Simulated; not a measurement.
The molybdenum ion Mo+, configuration [Kr] 4d5.

All-electron calculation, Dirac Kohn-Sham, PBE, spin-unpolarised, spherical densities, finite nucleus; open shells fill j = l - 1/2 first; Fermi nuclear charge, rms radius 4.4091 fm. Program: a radial shooting solver on a logarithmic mesh with Libxc functionals.

Energy parts (Ry):
total: -8097.81511
kinetic: 8396.59448
electron-nucleus: -19545.57956
Hartree: 3298.29105
exchange-correlation: -247.12107

Orbitals (lengths in bohr, moments of r in powers of bohr; <r^-3> diverges for s and p1/2; r(max) is where P^2 peaks):
orbital  occ.  eigenvalue (Ry)      <r>   r(max)  <r^-3>
1s1/2       2        -1456.676  0.03517  0.02287       -
2s1/2       2        -206.1006   0.1534   0.1297       -
2p1/2       2        -189.6397   0.1308   0.1009       -
2p3/2       4        -181.8075   0.1353   0.1048    2397
3s1/2       2        -35.48262   0.4287   0.3838       -
3p1/2       2        -29.21830   0.4233   0.3710       -
3p3/2       4        -27.92888   0.4339   0.3803   399.9
3d3/2       4        -16.85620   0.4132   0.3211   58.32
3d5/2       6        -16.61211   0.4167   0.3238   55.60
4s1/2       2         -5.21582    1.109   0.9901       -
4p1/2       2         -3.44399    1.218    1.056       -
4p3/2       4         -3.26233    1.250    1.081   56.37
4d3/2       4         -0.76984    1.883    1.375   3.899
4d5/2       1         -0.75410    1.906    1.388   3.673

The highest occupied level is 4d5/2 at -10.260 eV. Summed over all electrons, <r^2> = 39.25 bohr^2, which gives a Langevin (diamagnetic) susceptibility term of -31.1 x 10^-6 cm^3/mol.

Run time: the calculation behind this took 0.1 s of wall time on one thread (processor not recorded).
